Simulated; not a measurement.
A nudged elastic band was laid between two geometries of CH$_{4}$BNOSi (9 atoms, charge 0, multiplicity 1).

Theory: RKS PBE0-D4/def2-SVP.

- movable images: 7
- climbing image: yes
- spring: 5.0 eV/Å²
- optimiser: quadratic models (default)
- start path: IDPP
- force threshold: 0.05 eV/Å
- iteration limit: 60
- end points: relaxed

Image 0:

```xyz
9
Properties=species:S:1:pos:R:3
O -0.586 0.186 -2.138
Si 0.145 -0.785 -0.989
B 0.297 0.123 0.779
C 0.085 1.050 1.882
N 0.918 0.077 2.085
H -1.404 0.612 -1.870
H 1.489 -1.116 -1.536
H -0.615 -2.060 -0.768
H -0.241 1.867 2.537
```

Image 8:

```xyz
9
Properties=species:S:1:pos:R:3
O -0.478 -0.176 -2.238
Si 0.238 -0.861 -0.892
B 0.095 0.337 0.694
C 0.277 0.944 2.004
N -0.635 1.462 1.241
H -1.280 0.327 -2.070
H 1.659 -1.120 -1.257
H -0.394 -2.168 -0.515
H 0.608 1.208 3.016
```

What changes between the two ends?

No bond is made or broken. The dihedral O1–Si2–B3–N5 goes from -166 to 19°.

What energy profile does the band end with?

The forces met the threshold. The highest image is number 4 of 0 to 8, 0.061 eV above the first end and 0.079 eV above the last; the last end lies 0.018 eV below the first. A vibrational analysis at the climbing image gives one clearly imaginary mode, 65i cm⁻¹: a first-order saddle point.

```json
{"image": "0", "path coordinate (Å)": "0.00", "energy (eV)": "0.000", "dihedral O1–Si2–B3–N5 (°)": "-166"}
{"image": "1", "path coordinate (Å)": "0.47", "energy (eV)": "0.008", "dihedral O1–Si2–B3–N5 (°)": "178"}
{"image": "2", "path coordinate (Å)": "0.94", "energy (eV)": "0.027", "dihedral O1–Si2–B3–N5 (°)": "159"}
{"image": "3", "path coordinate (Å)": "1.40", "energy (eV)": "0.050", "dihedral O1–Si2–B3–N5 (°)": "135"}
{"image": "4", "path coordinate (Å)": "1.87", "energy (eV)": "0.061", "dihedral O1–Si2–B3–N5 (°)": "108"}
{"image": "5", "path coordinate (Å)": "2.36", "energy (eV)": "0.049", "dihedral O1–Si2–B3–N5 (°)": "81"}
{"image": "6", "path coordinate (Å)": "2.85", "energy (eV)": "0.022", "dihedral O1–Si2–B3–N5 (°)": "59"}
{"image": "7", "path coordinate (Å)": "3.35", "energy (eV)": "-0.006", "dihedral O1–Si2–B3–N5 (°)": "39"}
{"image": "8", "path coordinate (Å)": "3.84", "energy (eV)": "-0.018", "dihedral O1–Si2–B3–N5 (°)": "19"}
```

What is the geometry of the highest image?


```xyz
9
Properties=species:S:1:pos:R:3
O -0.872 -0.028 -1.995
Si 0.210 -0.775 -0.958
B 0.226 0.183 0.801
C 0.407 1.245 1.778
N -0.149 0.148 2.196
H -1.802 -0.096 -1.763
H 1.546 -0.674 -1.609
H -0.129 -2.223 -0.774
H 0.651 2.175 2.307
```

What are the harmonic wavenumbers there?

65i, 119, 178, 208, 371, 464, 586, 712, 831, 885, 900, 917, 927, 949, 1175, 1377, 1659, 2204, 2254, 3194, 3936 cm⁻¹.

Time of the run: 88 s on 2 threads of Intel(R) Xeon(R) Platinum 8488C (Sapphire Rapids), with other jobs on the host, peak memory 0.2 GiB.
